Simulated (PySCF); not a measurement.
Someone meant to run CCSD/STO-3G in PySCF on C3H5 (SMILES C=[C]C), doublet (typed; the unrestricted solution is spin-contaminated), at a GFN2-xTB geometry.

PySCF was given this input:
```python
from pyscf import gto, scf, cc

mol = gto.Mole()
mol.atom = '''
C     2.48221005    0.48419666   -0.04143633
C     0.04896012    0.70691436   -0.01931876
H     3.47308768   -1.33022544   -0.00471171
H     3.72377795    2.10394502   -0.09870967
C    -2.27976839   -0.75371895    0.04625517
H    -1.90550840   -2.79378641    0.09606856
H    -3.38065962   -0.25786177    1.71623277
H    -3.41910831   -0.34642380   -1.62188039
'''
mol.basis = 'sto-3g'
mol.charge = 0
mol.spin = 1
mol.verbose = 4
mol.build()

mf = scf.UHF(mol)
mf.kernel()

mycc = cc.CCSD(mf)
mycc.kernel()
print('E(CCSD) = %.10f' % mycc.e_tot)
mf.analyze()
```

What the program printed (banner, timings and long lists left out):

```
spin_pop of  5 H 1s       -0.03019
spin_pop of  6 H 1s       -0.03311
spin_pop of  7 H 1s       -0.03321
 ** Mulliken Spin Density (per atom)  **
spin density of  0 C =      0.11937
spin density of  1 C =      1.91328
spin density of  2 H =     -0.03421
spin density of  3 H =     -0.03130
spin density of  4 C =     -0.87063
spin density of  5 H =     -0.03019
spin density of  6 H =     -0.03311
spin density of  7 H =     -0.03321
 ** Mulliken pop alpha/beta on meta-lowdin orthogonal AOs **
 ** Mulliken pop       alpha | beta **
pop of  0 C 1s        1.00000 | 0.99999
pop of  0 C 2s        0.98558 | 0.96049
pop of  0 C 2px       0.46385 | 0.51172
pop of  0 C 2py       0.50604 | 0.36399
pop of  0 C 2pz       0.00042 | 0.00032
pop of  1 C 1s        1.00000 | 1.00000
pop of  1 C 2s        0.99444 | 0.99353
pop of  1 C 2px       0.95885 | 0.03616
pop of  1 C 2py       0.99246 | 0.00369
pop of  1 C 2pz       0.00111 | 0.00021
pop of  2 H 1s        0.53669 | 0.57090
pop of  3 H 1s        0.53645 | 0.56775
pop of  4 C 1s        0.99999 | 0.99999
pop of  4 C 2s        0.86567 | 0.91829
pop of  4 C 2px       0.10409 | 0.63483
pop of  4 C 2py       0.22829 | 0.46007
pop of  4 C 2pz       0.30559 | 0.36110
pop of  5 H 1s        0.50731 | 0.53751
pop of  6 H 1s        0.50660 | 0.53971
pop of  7 H 1s        0.50655 | 0.53976
In total            12.00000 | 11.00000
 ** Mulliken atomic charges   ( Nelec_alpha | Nelec_beta ) **
charge of  0C =      0.20760  (     2.95589      2.83651 )
charge of  1C =      0.01957  (     3.94686      2.03357 )
charge of  2H =     -0.10759  (     0.53669      0.57090 )
charge of  3H =     -0.10421  (     0.53645      0.56775 )
charge of  4C =      0.12207  (     2.50365      3.37428 )
charge of  5H =     -0.04482  (     0.50731      0.53751 )
charge of  6H =     -0.04631  (     0.50660      0.53971 )
charge of  7H =     -0.04630  (     0.50655      0.53976 )
Dipole moment(X, Y, Z, Debye):  0.05725,  0.30063, -0.00867
```

Task: What went wrong, and how is it mended?

Result: Coordinates in bohr were typed where the program reads ångström. The run doesn't converge: `UCCSD not converged`. Mend: convert the coordinates to ångström or declare the unit.
```diff
 mol.atom = '''
-C     2.48221005    0.48419666   -0.04143633
-C     0.04896012    0.70691436   -0.01931876
-H     3.47308768   -1.33022544   -0.00471171
-H     3.72377795    2.10394502   -0.09870967
-C    -2.27976839   -0.75371895    0.04625517
-H    -1.90550840   -2.79378641    0.09606856
-H    -3.38065962   -0.25786177    1.71623277
-H    -3.41910831   -0.34642380   -1.62188039
+    C     1.313529    0.256226   -0.021927
+    C     0.025909    0.374083   -0.010223
+    H     1.837879   -0.703925   -0.002493
+    H     1.970538    1.113360   -0.052235
+    C    -1.206401   -0.398851    0.024477
+    H    -1.008352   -1.478408    0.050837
+    H    -1.788968   -0.136455    0.908191
+    H    -1.809314   -0.183320   -0.858262
 '''
```
The mended run converges to -115.21282 Eh.
